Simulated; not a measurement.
A set of 12 reactions (redistribution), with CCSD(T)/CBS values in kJ/mol:

```csv
reaction,ΔE
`C[O][GeH2][I]` + `C[SiH](C)I` → `[I][GeH2][I]` + `CO[SiH](C)C`,-58.8
`BN[SiH](C)C` + `B[O][GeH3]` → `BO[SiH](C)C` + `B[NH][GeH3]`,-24.9
`O=C([SiH3])[SiH](O)Cl` + `C[SiH2][GeH2][F]` → `C[SiH2][SiH](O)Cl` + `O=[C]([SiH3])[GeH2][F]`,25.8
`C[O][SnH]([F])[Cl]` + `CSB(C)Br` → `C[S][SnH]([F])[Cl]` + `COB(C)Br`,-91.5
`FCOB[SiH3]` + `CC(C)O[SiH3]` → `FCOBO[SiH3]` + `CC(C)[SiH3]`,-220.8
`C=N[SiH2][GeH3]` + `N[SiH]([SiH3])Cl` → `Cl[SiH2][GeH3]` + `C=N[SiH](N)[SiH3]`,7.4
`[CH3][Sn]([F])([F])[SH]` + `C[O][Cd][NH2]` → `C[O][Sn]([CH3])([F])[SH]` + `[NH2][Cd][F]`,-14.0
`B[SiH2][CH2][GeH3]` + `[CH3][Ge]([F])([F])[AlH2]` → `[BH2][Ge]([F])([F])[AlH2]` + `C[SiH2][CH2][GeH3]`,-6.9
`[CH3][SbH][CH2]S` + `BC(C)=O` → `[CH3][SbH][C](C)=O` + `BCS`,-4.9
`[F][Hf]([F])([Cl])[c]1ccccc1` + `[CH3][AlH][I]` → `[F][Hf]([F])([Cl])[I]` + `[CH3][AlH][c]1ccccc1`,-22.2
`[SiH3][CH2][SbH2]` + `C=N[SiH](N)O` → `N[SiH](O)[SbH2]` + `C=NC[SiH3]`,74.8
`C[CH2][Al]([F])[SiH3]` + `BC(=C)[SiH2]C` → `C[SiH2][Al]([F])[SiH3]` + `BC(=C)CC`,22.8
```

Gas-phase electronic energies from the program, PBE0-D4/def2-TZVP geometries. CCSD(T)/CBS is the MP2 limit (def2-TZVPP, def2-QZVPP) plus CCSD(T) − MP2 in def2-TZVPP, frozen cores. Functionals use def2-TZVPP. B3LYP here is the variant with VWN-RPA as its local correlation; programs differ in this. Elements past krypton have def2 core potentials. For Br, Cd, Ge, Hf, I, Sb, Sn outer-core shells are correlated without core-valence functions, which leaves a few kJ/mol of doubt a bond. Scalar relativity is left out up to krypton. One conformer a species, not always the lowest. Close contacts that the SMILES don't draw, and that count in the energies: O···B 1.75 Å in `BC(C)=O`.

Question: Give the mean, mean absolute and largest difference (level minus CCSD(T)/CBS, kJ/mol) for: PBE-D4, r2SCAN-D4, B2PLYP, PBE, r2SCAN, PBE0, B3LYP, HF/def2-TZVPP, MP2/def2-TZVPP, CCSD/def2-TZVPP, CCSD(T)/def2-TZVPP, HF/def2-QZVPP, SCS-MP2/def2-QZVPP, CCSD/CBS(def2). (Estimate.)

Answer: the program gave:
```csv
level,mean,mean absolute,largest
PBE-D4,-0.9,6.4,-23.7
r2SCAN-D4,-0.9,2.9,-9.3
B2PLYP,-1.2,2.8,6.9
PBE,-1.0,6.8,-25.1
r2SCAN,-0.8,3.1,-9.5
PBE0,-2.0,5.1,-17.6
B3LYP,-2.9,5.0,-11.1
HF/def2-TZVPP,-4.9,6.8,-25.0
MP2/def2-TZVPP,1.4,3.7,-11.7
CCSD/def2-TZVPP,-0.3,1.7,4.1
CCSD(T)/def2-TZVPP,0.6,1.3,4.6
HF/def2-QZVPP,-5.0,7.2,-25.2
SCS-MP2/def2-QZVPP,0.6,2.4,-7.9
CCSD/CBS(def2),-0.9,1.3,-3.5
```

The largest T1 diagnostic in the set is 0.017, for `BC(C)=O` (customary mark 0.02).

CCSD(T)/CBS is a level of theory with its own doubt, and the functionals carry their triple-zeta basis error, so these figures describe this set and don't rank the functionals.

Wall times of runs on species here (5 to 17 atoms): PBE-D4/def2-TZVPP single point (48 runs), 1.5 to 9.6 s each on 2 to 4 threads, plus one NVIDIA H100 GPU for 4 of the runs; r2SCAN-D4/def2-TZVPP single point (48 runs), 2.7 to 15 s each on 2 to 4 threads, plus one NVIDIA H100 GPU for 4 of the runs; PBE0-D4/def2-TZVP relaxation (48 runs), 11 s to 3.8 min each on 2 to 4 threads, plus one NVIDIA H100 GPU for 4 of the runs; CCSD(T)/def2-TZVPP single point (48 runs), 7 s to 17 min each on 2 to 4 threads, plus one NVIDIA H100 GPU for 4 of the runs. They ran on various AMD EPYC, Arm Neoverse and Intel Xeon processors (where recorded). Some hosts and some GPUs were shared, and the program was a development build.
